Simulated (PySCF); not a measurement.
C₃H₂O, SMILES C=C=C=O. Atoms are numbered in the order given.

```xyz
6

C     -0.1019     1.8405     0.0000
C      0.2804     0.5657     0.0000
C     -0.0054    -0.7045     0.0000
O     -0.0639    -1.8770     0.0000
H      0.6321     2.6587     0.0000
H     -1.1597     2.1466     0.0000
```

Geometry: r2SCAN-D4/def2-SVP.

The numbers are results of PBE/def2-TZVPD (PySCF), not measurements.

Mulliken values depend strongly on the basis, most of all with diffuse functions as here. ESP charges are fitted to the potential on shells at 1.4 to 2.0 van der Waals radii. Atomic charges (e):

```tsv
atom	IAO	Mulliken	meta-Löwdin	ESP fit
C1	-0.20	-0.45	-0.14	___
C2	-0.23	-0.05	-0.23	-0.40
C3	0.37	0.31	0.35	0.49
O4	-0.26	-0.24	-0.25	___
H5	0.17	0.23	0.14	___
H6	0.16	0.20	0.13	___
```

Q: What belongs in the gaps? (The exact figures need the calculation; the answer reports its results.)

A: 
- C1, ESP fit: -0.02
- O4, ESP fit: -0.30
- H5, ESP fit: 0.12
- H6, ESP fit: 0.11
